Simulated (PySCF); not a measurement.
# 29Si chemical shifts

PySCF calculation with GFN2-xTB geometry and GIAO PBE0/pcSseg-1 shieldings; no relativistic terms, rapidly exchanging positions averaged, single conformer, isolated molecule.

Shieldings were converted by a linear fit to measured shifts: 29Si (scatter 8.9 ppm rms, 25.8 ppm with the 6 outliers that the fit left out vs TMS, solution or neat liquid). A few per cent of atoms miss by over 2 rms, more outside the fitted compound classes.

(1) Give the 29Si shifts of `F[C@@H]1C[C@@H]([SiH3])[Si@H](S)C1`, `CC(=O)C#C[Si@H](P)[SiH2][SiH3]`, `CO[Si@@H](O)[Si@](F)([SiH3])O[SiH3]`, `COC[SiH2]S`, `CS/C(=C\C[SiH3])[SiH2]F`.

(2) Order these by 29Si shift, lowest first.
A. FC(F)C[SiH2]O[C@]12C[C@H]1C2
B. C=C[C@](C=O)(C[SiH3])C(F)F
C. C=C(C)[C@]1(OC(F)F)C[SiH2]1

Results:

(1) 
```csv
compound,environment,δ (ppm)
[F:1][C@@H:2]1[CH2:3][C@@H:4]([SiH3:5])[Si@H:6]([SH:7])[CH2:8]1,"Si6: silicon bonded to 2 C, S, H, in a 5-membered ring",6.1
[F:1][C@@H:2]1[CH2:3][C@@H:4]([SiH3:5])[Si@H:6]([SH:7])[CH2:8]1,"Si5: silicon bonded to C, 3 H",-63.7
[CH3:1][C:2](=[O:3])[C:4]#[C:5][Si@H:6]([PH2:7])[SiH2:8][SiH3:9],"Si6: silicon bonded to C, P, Si, H",-69.6
[CH3:1][C:2](=[O:3])[C:4]#[C:5][Si@H:6]([PH2:7])[SiH2:8][SiH3:9],"Si9: silicon bonded to Si, 3 H",-102.6
[CH3:1][C:2](=[O:3])[C:4]#[C:5][Si@H:6]([PH2:7])[SiH2:8][SiH3:9],"Si8: silicon bonded to 2 Si, 2 H",-104.1
[CH3:1][O:2][Si@@H:3]([OH:4])[Si@:5]([F:6])([SiH3:7])[O:8][SiH3:9],"Si5: silicon bonded to F, O, 2 Si",7.0
[CH3:1][O:2][Si@@H:3]([OH:4])[Si@:5]([F:6])([SiH3:7])[O:8][SiH3:9],"Si3: silicon bonded to 2 O, Si, H",-27.2
[CH3:1][O:2][Si@@H:3]([OH:4])[Si@:5]([F:6])([SiH3:7])[O:8][SiH3:9],"Si9: silicon bonded to O, 3 H",-45.0
[CH3:1][O:2][Si@@H:3]([OH:4])[Si@:5]([F:6])([SiH3:7])[O:8][SiH3:9],"Si7: silicon bonded to Si, 3 H",-104.6
COC[SiH2]S,"silicon bonded to C, S, 2 H",-33.2
[CH3:1][S:2]/[C:3](=[CH:4]\[CH2:5][SiH3:6])[SiH2:7][F:8],"Si7: silicon bonded to C, F, 2 H",-16.4
[CH3:1][S:2]/[C:3](=[CH:4]\[CH2:5][SiH3:6])[SiH2:7][F:8],"Si6: silicon bonded to C, 3 H",-69.8
```

(2) C (-100.5 ppm, silicon bonded to 2 C, 2 H, in a 3-membered ring), B (-67.2 ppm, silicon bonded to C, 3 H), A (-26.4 ppm, silicon bonded to C, O, 2 H).

Timing: 8 timed runs behind this (PBE0/pcSseg-1 NMR shielding; inputs of 13 to 20 atoms) needed 33 s to 1.9 min of wall time each (median 86 s), on one thread of various Arm Neoverse processors. The hosts were shared with other jobs.
